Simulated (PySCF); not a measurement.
PySCF input (MN15/def2-TZVPD):

```python
from pyscf import gto, scf, dft

mol = gto.M(
    atom='''
    F    -1.06766455    0.17829164    0.08160524
    B     0.01285037   -0.42597947   -0.36382718
    O     1.19309114    0.06565907    0.13558608
    ''',
    basis='def2-tzvpd',
    charge=0,
    spin=2,
    verbose=4,
)

mf = dft.UKS(mol, xc='mn15').density_fit(auxbasis='def2-universal-jkfit')
mf.grids.level = 4
mf.conv_tol = 1e-9
mf.max_cycle = 100
mf.max_memory = 1500
mf.kernel()
if not mf.converged:
    mf = mf.newton()
    mf.kernel(mf.make_rdm1())
for _ in range(2):
    mo, _, stable, _ = mf.stability(return_status=True)
    if stable:
        break
    mf.kernel(mf.make_rdm1(mo, mf.mo_occ))
mf.analyze()
```

Part of the output for this bent triplet FBO, from the last SCF cycle to MO #104 of 117:

```
Extra cycle  E= -199.758162774669  delta_E= -2.02e-11  |g|= 5.77e-06  |ddm|= 9.39e-06
converged SCF energy = -199.758162774669  <S^2> = 2.0025145  2S+1 = 3.0016759
uhf_internal: lowest eigs of H = [0.03512218 0.19119846 0.32539894]
<class 'pyscf.df.df_jk.DFUKS'> wavefunction is stable in the internal stability analysis
**** SCF Summaries ****
Total Energy =                        -199.758162774669074
Nuclear Repulsion Energy =              50.347459246549491
One-electron Energy =                 -375.288533268438869
Two-electron Energy =                  125.182911247220304
Two-electron Coulomb Energy =          148.053952243354189
DFT Exchange-Correlation Energy =      -22.871040996133885
HOMO-LUMO gap [eV] =                     2.680408139121686
**** MO energy ****
                             alpha | beta                alpha | beta
MO #1   energy= -24.3301250187129  | -24.3272352206357  occ= 1 | 1
MO #2   energy= -18.9283141375738  | -18.9133023664061  occ= 1 | 1
MO #3   energy= -6.81675292822039  | -6.80890281425102  occ= 1 | 1
MO #4   energy= -1.29150921577649  | -1.28498852742336  occ= 1 | 1
MO #5   energy= -1.09820135271884  | -1.03094221465851  occ= 1 | 1
MO #6   energy= -0.643247732737134 | -0.628177296511527 occ= 1 | 1
MO #7   energy= -0.576377726531251 | -0.55354728690273  occ= 1 | 1
MO #8   energy= -0.559331281366914 | -0.546177944132827 occ= 1 | 1
MO #9   energy= -0.546046346826072 | -0.498210378523208 occ= 1 | 1
MO #10  energy= -0.484633939141574 | -0.43215780585783  occ= 1 | 1
MO #11  energy= -0.459472124820728 | -0.183141918807976 occ= 1 | 0
MO #12  energy= -0.281645101892867 | -0.0426973692424504 occ= 1 | 0
MO #13  energy= -0.00679128125267425 | 0.0469764088512582 occ= 0 | 0
MO #14  energy= 0.0526403773554023 | 0.0683129385711198 occ= 0 | 0
MO #15  energy= 0.0861111414571988 | 0.0994232165266653 occ= 0 | 0
MO #16  energy= 0.0879411997759225 | 0.107820862228524  occ= 0 | 0
MO #17  energy= 0.115841826944124  | 0.122823379091005  occ= 0 | 0
MO #18  energy= 0.135847613185839  | 0.145168762117038  occ= 0 | 0
MO #19  energy= 0.145815426496335  | 0.161748134572386  occ= 0 | 0
MO #20  energy= 0.151982628327499  | 0.178157939614484  occ= 0 | 0
MO #21  energy= 0.175099479867598  | 0.179027057597502  occ= 0 | 0
MO #22  energy= 0.17783561736772   | 0.206656138102232  occ= 0 | 0
MO #23  energy= 0.210300719982012  | 0.234487014909477  occ= 0 | 0
MO #24  energy= 0.213567863331889  | 0.239061194137845  occ= 0 | 0
MO #25  energy= 0.236546215416263  | 0.257140463876873  occ= 0 | 0
MO #26  energy= 0.243471350920584  | 0.258811534432291  occ= 0 | 0
MO #27  energy= 0.252806367984848  | 0.281271912027726  occ= 0 | 0
MO #28  energy= 0.287686575898138  | 0.308684611686491  occ= 0 | 0
MO #29  energy= 0.288273246697041  | 0.322045233000985  occ= 0 | 0
MO #30  energy= 0.327965413319347  | 0.344376921729666  occ= 0 | 0
MO #31  energy= 0.357767248344189  | 0.385570475510518  occ= 0 | 0
MO #32  energy= 0.382999951338206  | 0.40310307020413   occ= 0 | 0
MO #33  energy= 0.400591942299986  | 0.428395846486254  occ= 0 | 0
MO #34  energy= 0.442129441160937  | 0.45244563464434   occ= 0 | 0
MO #35  energy= 0.48186631145424   | 0.5075279980127    occ= 0 | 0
MO #36  energy= 0.522482941272089  | 0.527133886013921  occ= 0 | 0
MO #37  energy= 0.534777821352769  | 0.558545027772617  occ= 0 | 0
MO #38  energy= 0.553263881883757  | 0.568614571361537  occ= 0 | 0
MO #39  energy= 0.584286509782823  | 0.602096999459332  occ= 0 | 0
MO #40  energy= 0.592671281078654  | 0.604254764832451  occ= 0 | 0
MO #41  energy= 0.61875796351572   | 0.631741116517737  occ= 0 | 0
MO #42  energy= 0.630926193207504  | 0.655629897473389  occ= 0 | 0
MO #43  energy= 0.652601036583421  | 0.671213530365332  occ= 0 | 0
MO #44  energy= 0.657084278565504  | 0.680811816966764  occ= 0 | 0
MO #45  energy= 0.679043898323126  | 0.719433833844694  occ= 0 | 0
MO #46  energy= 0.709400348020729  | 0.720632142426443  occ= 0 | 0
MO #47  energy= 0.763656316912101  | 0.800019622870093  occ= 0 | 0
MO #48  energy= 0.790434543707863  | 0.816097711057778  occ= 0 | 0
MO #49  energy= 0.794516212525124  | 0.824778406145237  occ= 0 | 0
MO #50  energy= 0.839395017570293  | 0.867250015966182  occ= 0 | 0
MO #51  energy= 0.870171757955664  | 0.959516258578944  occ= 0 | 0
MO #52  energy= 0.957419197751715  | 0.987572990165168  occ= 0 | 0
MO #53  energy= 0.983845343403989  | 1.00178895197777   occ= 0 | 0
MO #54  energy= 0.99162791444132   | 1.03203596552483   occ= 0 | 0
MO #55  energy= 1.085065649818     | 1.11373155000697   occ= 0 | 0
MO #56  energy= 1.08741822979143   | 1.1177300235504    occ= 0 | 0
MO #57  energy= 1.15669536030725   | 1.21384887314616   occ= 0 | 0
MO #58  energy= 1.22410067136724   | 1.23639737641694   occ= 0 | 0
MO #59  energy= 1.34872879097797   | 1.39029569505094   occ= 0 | 0
MO #60  energy= 1.54502501607668   | 1.55215240181153   occ= 0 | 0
MO #61  energy= 1.54541224833814   | 1.60764116604401   occ= 0 | 0
MO #62  energy= 1.576096841974     | 1.63903701445602   occ= 0 | 0
MO #63  energy= 1.60031654269755   | 1.66148196074511   occ= 0 | 0
MO #64  energy= 1.68457162929118   | 1.74080458282482   occ= 0 | 0
MO #65  energy= 1.7087017810819    | 1.79633539116164   occ= 0 | 0
MO #66  energy= 1.80181830206191   | 1.89379236170367   occ= 0 | 0
MO #67  energy= 1.81178738054434   | 1.93581591985089   occ= 0 | 0
MO #68  energy= 1.84730220070467   | 1.94926882538112   occ= 0 | 0
MO #69  energy= 1.90277523878477   | 2.05857265623141   occ= 0 | 0
MO #70  energy= 1.90793851793562   | 2.10453606176053   occ= 0 | 0
MO #71  energy= 1.9601779722303    | 2.14634493217213   occ= 0 | 0
MO #72  energy= 2.04560914950705   | 2.19320358033186   occ= 0 | 0
MO #73  energy= 2.18338764654373   | 2.28170624499484   occ= 0 | 0
MO #74  energy= 2.27532694379487   | 2.33477995968584   occ= 0 | 0
MO #75  energy= 2.31071359115771   | 2.4265161866193    occ= 0 | 0
MO #76  energy= 2.40751475480201   | 2.46942777029136   occ= 0 | 0
MO #77  energy= 2.41903969018966   | 2.49841002500884   occ= 0 | 0
MO #78  energy= 2.45236842458412   | 2.50949617180284   occ= 0 | 0
MO #79  energy= 2.55188264075007   | 2.666915864132     occ= 0 | 0
MO #80  energy= 2.79766248713376   | 2.83961447425546   occ= 0 | 0
MO #81  energy= 2.88196298005326   | 2.92497246792535   occ= 0 | 0
MO #82  energy= 2.90333450660351   | 2.94028283718402   occ= 0 | 0
MO #83  energy= 2.90893702329495   | 2.94668355429338   occ= 0 | 0
MO #84  energy= 3.0044250381522    | 3.13086764932121   occ= 0 | 0
MO #85  energy= 3.26678291070611   | 3.312518582726     occ= 0 | 0
MO #86  energy= 3.45645508456992   | 3.46718302900805   occ= 0 | 0
MO #87  energy= 3.51157646998017   | 3.53631087895375   occ= 0 | 0
MO #88  energy= 3.59588808198975   | 3.64409855792371   occ= 0 | 0
MO #89  energy= 3.94669643394851   | 3.95588940583749   occ= 0 | 0
MO #90  energy= 4.65335265391092   | 4.66957625843105   occ= 0 | 0
MO #91  energy= 4.9466213516372    | 5.04401317659035   occ= 0 | 0
MO #92  energy= 4.97328076774854   | 5.06071818410202   occ= 0 | 0
MO #93  energy= 5.12811963721417   | 5.16394484577979   occ= 0 | 0
MO #94  energy= 5.17913354783332   | 5.22958577021782   occ= 0 | 0
MO #95  energy= 5.42977063427642   | 5.38396563142448   occ= 0 | 0
MO #96  energy= 5.45169212964578   | 5.49731196340281   occ= 0 | 0
MO #97  energy= 5.50989586718372   | 5.52793293634871   occ= 0 | 0
MO #98  energy= 6.15482409038012   | 6.22794561338676   occ= 0 | 0
MO #99  energy= 6.17155676610022   | 6.29501454870326   occ= 0 | 0
MO #100 energy= 6.42618539012233   | 6.46428470242857   occ= 0 | 0
MO #101 energy= 6.49956519230898   | 6.50875630976804   occ= 0 | 0
MO #102 energy= 6.70148396313617   | 6.69715693908759   occ= 0 | 0
MO #103 energy= 6.72905560247725   | 6.72812968889929   occ= 0 | 0
MO #104 energy= 6.74953088036214   | 6.74994328193766   occ= 0 | 0
```
